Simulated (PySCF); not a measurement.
PySCF was given this input:
```python
from pyscf import gto, scf, mp

mol = gto.M(
    atom='''
Si   -0.731504    1.823058   -0.407917
P     0.188212   -0.173504   -0.737277
Si    1.864737   -0.162405    0.722091
Si   -1.275283   -1.529703    0.242275
H     0.236601    2.814525   -0.869990
H    -1.054774    2.071249    1.000379
H    -1.955103    1.860164   -1.204897
H     2.822957    0.836621    0.255715
H     2.443405   -1.503574    0.709543
H     1.428875    0.171890    2.081382
H    -0.684659   -2.865665    0.231555
H    -2.496811   -1.479831   -0.557180
H    -1.574971   -1.136111    1.622375
''',
    basis='def2-svp',
    charge=0,
    spin=0,
    verbose=4,
)

mf = scf.RHF(mol)
mf.kernel()

pt = mp.MP2(mf, frozen=20)
pt.kernel()
print('E(MP2) = %.10f' % pt.e_tot)
mf.analyze()
```

### Question
What SCF-reference dipole moment does MP2/def2-SVP (PySCF) give?

### Answer
0.90 D

### Question
Estimate the total energy that MP2/def2-SVP returns for this input.

### Answer
-1212.833120 Ha

### Question
Estimate the SCF-reference HOMO-LUMO gap that MP2/def2-SVP returns for this input.

### Answer
12.87 eV

### Question
Predict the MP2 correlation energy from MP2/def2-SVP.

### Answer
-0.4305 Eh

### Question
What nuclear repulsion energy does MP2/def2-SVP give?

### Answer
347.6884 Eh

### Question
What number of basis functions does MP2/def2-SVP give?

### Answer
117
